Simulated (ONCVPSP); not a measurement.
**Wu-Cohen ONCV dataset for Si (Z = 14), scalar-relativistic all-electron reference.**

Si (Z = 14), optimised norm-conserving Vanderbilt (ONCV), made with ONCVPSP 4.0.1 (Wu-Cohen, scalar-relativistic). Core [He], reference 2s2 2p6 3s2 3p2. Waves: 2s+3s: rc 1.10 bohr, ncon 4, nbas 9, qcut 13.2 1/bohr, 2 projectors; 2p+3p: rc 0.85 bohr, ncon 4, nbas 8, qcut 18.6 1/bohr, 3 projectors, debl 2.7 Ha. Local part: polynomial inside 0.85 bohr (lpopt 5, dvloc0 2 Ha). Core correction: none.

**Question.** Does the generator finish with these settings?

**Answer.** Yes, a potential is produced and its reference levels are reproduced.

**Question.** Estimate the cutoffs (Ha) at which the residual kinetic energy of the hardest occupied pseudo-wave falls to 1 and 0.1 mHa per electron.

**Answer.** 121 Ha and 139 Ha.

**Question.** Does the potential have ghost states?

**Answer.** No bound ghost flagged; no localised positive-energy state flagged.

**Question.** Which valence shell sets the plane-wave cutoff?

**Answer.** 2p: 121 Ha for 1 mHa per electron, against 100 Ha for 3p.

**Question.** Tests: 2s2 2p6 3s2 3p1; 2s2 2p6 3s2 3p0; 2s2 2p6 3s1 3p0; 2s1 2p6 3s2 3p2. Which has the largest error in its energy relative to the reference configuration, and how large is it?

**Answer.** 2s1 2p6 3s2 3p2, with -373 meV (all-electron minus pseudo) on +152.77 eV.

The ONCVPSP run behind this took 4.3 s on one thread (processor not recorded).
